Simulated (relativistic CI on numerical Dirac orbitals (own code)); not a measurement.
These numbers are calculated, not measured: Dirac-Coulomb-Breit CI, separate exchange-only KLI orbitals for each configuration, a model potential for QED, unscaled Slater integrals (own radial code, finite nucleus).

Configuration list (outside the closed core [Ne]): 3s²3p⁶3d, 3s²3p⁵3d², 3s3p⁶3d², 3s²3p⁶4s, 3s²3p⁶4p, 3s²3p⁶4d, 3s²3p⁵3d4s, 3s²3p⁶4f, 3s²3p⁵3d4p, 3s²3p⁵3d4d, 3s²3p⁵3d4f, 3s3p⁶3d4s, 3p⁶3d²4p, 3s3p⁶3d4p, 3s²3p⁶5s, 3s3p⁶3d4d, 3s²3p⁶5p, 3s3p⁶3d4f, 3s²3p⁶5d, 3s²3p⁶5f, 3s²3p⁶5g, 3p⁶3d³, 3p⁵3d⁴, 3p⁵3d³4s, 3p⁶3d²4s, 3p⁵3d²4s², 3p⁶3d²4d, 3p⁵3d³4d, 3p⁵3d²4s4d. Double excitations out of closed p, d and f shells are left out; levels of such configurations are missing from the list, as are those of other unlisted configurations, and high levels can miss mixing partners. These lack a partner that the ground configuration has and come out too high: 3s²3p⁵3d4p, 3s²3p⁵3d4f.

At this charge energies of transitions that change n are usually good to better than 1 %, and those within a shell (Δn = 0) to a few per cent.

Outline of the computed level scheme of Rn LXVIII. Lowest level of each configuration: 3s²3p⁶3d ²D3/2 at 0.00 eV; 3s²3p⁵3d² ⁴D°3/2 at 309.55 eV; 3s3p⁶3d² ⁴F3/2 at 1310.54 eV.

Some strong electric-dipole decays among the lowest 45 levels: 3s²3p⁵3d² ²D°3/2 → 3s²3p⁶3d ²D3/2 (1.9e+13 s⁻¹); 3s²3p⁵3d² ²P°3/2 → 3s²3p⁶3d ²D5/2 (1.2e+13 s⁻¹); 3s²3p⁵3d² ²D°5/2 → 3s²3p⁶3d ²D5/2 (1.2e+13 s⁻¹); 3s3p⁶3d² ⁴F5/2 → 3s²3p⁵3d² ²G°7/2 (1.1e+13 s⁻¹); 3s²3p⁵3d² ²F°7/2 → 3s²3p⁶3d ²D5/2 (1.1e+13 s⁻¹); 3s²3p⁵3d² ²P°1/2 → 3s²3p⁶3d ²D3/2 (9.5e+12 s⁻¹); 3s3p⁶3d² ⁴F3/2 → 3s²3p⁵3d² ⁴D°3/2 (6.2e+12 s⁻¹); 3s3p⁶3d² ⁴F3/2 → 3s²3p⁵3d² ⁴F°5/2 (5.7e+12 s⁻¹).

LS names give the leading component of a level, which can be under half, so a name can repeat, a term be missing and a line seem to break the LS rules.

Timing: the run behind this took 2.2 s on one thread of Intel Xeon 6975P-C (Granite Rapids). The host was shared with other jobs.
